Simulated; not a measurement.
Input (CCSD(T)/cc-pVTZ):

Input:
```yaml
crystal:
  periodic: [false, false, false]
  atoms:
    - {symbol: B, position_ang: [-0.00000000, -0.00000000, -1.12599825]}
    - {symbol: Cl, position_ang: [0.00000000, 0.00000000, 0.46627717]}
    - {symbol: H, position_ang: [-0.00000000, -0.00000000, -2.29672064]}
basis:
  gaussian:
    orbitals: cc-pVTZ
total_charge: 1
magnetization: {spin_polarized: false}
correlation: {method: ccsd_t, electrons: outside_noble_gas}
```

Output:

```
Functional definition: HF
integrals: 0.05 GiB planned
452 factors; integrals over basis functions are off by at most 1.6e-3 eV
mean field: 0.12 GiB planned
mean field evaluation 1: about -13182.2317 eV, gradient 2.2e1 eV
mean field evaluation 2: about -13182.2327 eV, gradient 2.2e1 eV
mean field evaluation 4: about -13183.6907 eV, gradient 1.7e0 eV
mean field evaluation 8: about -13183.7039 eV, gradient 2.0e-5 eV
mean field evaluation 16: about -13183.7034 eV, gradient 3.7e-1 eV
mean field -13183.70390611 eV, -484.4921823141 hartree, gradient 1.3e-6 eV, S^2 0.000000; 0 other end points of the search recorded, 0 dependent functions left out
6 core orbitals not correlated
reference -13183.70390611 eV, -484.4921823141 hartree; 5, 5 occupied and 67, 67 virtual orbitals, 452 factors
second order -7.03482547 eV of doubles, -0.00000000 eV of singles
coupled cluster: 0.13 GiB planned
cycle   1  -7.44104999 eV  change   -4.1e-1 eV  update   6.8e-2
cycle   2  -7.63625357 eV  change   -2.0e-1 eV  update   2.0e-2
cycle   3  -7.69123022 eV  change   -5.5e-2 eV  update   1.3e-2
cycle   4  -7.68435000 eV  change    6.9e-3 eV  update   3.5e-3
cycle   5  -7.68388667 eV  change    4.6e-4 eV  update   1.0e-3
cycle   6  -7.68383986 eV  change    4.7e-5 eV  update   2.3e-4
cycle   7  -7.68385679 eV  change   -1.7e-5 eV  update   4.8e-5
cycle   8  -7.68387223 eV  change   -1.5e-5 eV  update   1.6e-5
cycle   9  -7.68386890 eV  change    3.3e-6 eV  update   3.9e-6
perturbative correction -0.34429012 eV, -0.0126524286 hartree
Total energy: -13191.73206513 eV, -484.7872117163 hartree
```
